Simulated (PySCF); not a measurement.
An unknown shows these calculated signals:

¹H NMR (300 MHz, computed): δ 6.97 (m, 1H), 4.89 (m, 1H), 4.74 (s, 3H), 3.65 (d, 2H), 2.62 (s, 3H).

¹³C{¹H} NMR (computed): δ 159.8 (CH), 120.8 (CH), 48.6 (CH2), 37.8 (CH3).

[PySCF 2.14.0 with density-fitted response routines: structure optimised with GFN2-xTB; shielding tensors at PBE0/pcSseg-1 (GIAO); in vacuum; non-relativistic Hamiltonian; one computed conformer; fast rotation and ring inversion assumed for equivalent nuclei]

Shifts are taken against calculated references (same method and geometry level): ¹H, ¹³C vs TMS.

Which of these does the molecule contain: an N-methyl group, an OH group, a non-aromatic C=C double bond, a heteroaromatic ring, a carboxylic acid, a Si–H bond?

## Answers


- An N-methyl group: yes (δC 37.8; δH 2.62 (s)).
- An OH group: no.
- A non-aromatic C=C double bond: yes.
- A heteroaromatic ring: no.
- A carboxylic acid: no.
- A Si–H bond: yes (δH 4.74 (s)).

The data belong to `CN([SiH3])C/C=C\F`, C4H10FNSi; they needn't prove each group on their own.

Carbon signals by region: 2 in the sp2 and nitrile region (100–160 ppm), 2 below 50 ppm.

Splittings by ¹⁹F in the carbon and heteronuclear signals aren't shown, as no couplings were computed. Shifts are as computed. Against solution values, carbons near 30 ppm lie about +3 ppm off and those near 130 ppm about +5 ppm. Of 1211 compounds with measured shifts, 218 miss one by over three times the rms of a fit or turn the order of signals round; such compounds aren't used in these exercises. Multiplicities follow the n + 1 count of equivalent neighbours, as no J values were calculated; m marks all less simple cases, F and P coupling included.

Run time: the PBE0/pcSseg-1 NMR shielding run behind this (17 atoms in its input) needed 46 s of wall time on one thread of Arm Neoverse N1, with a peak memory of 0.74 GiB. The host was shared, so the time is rough.
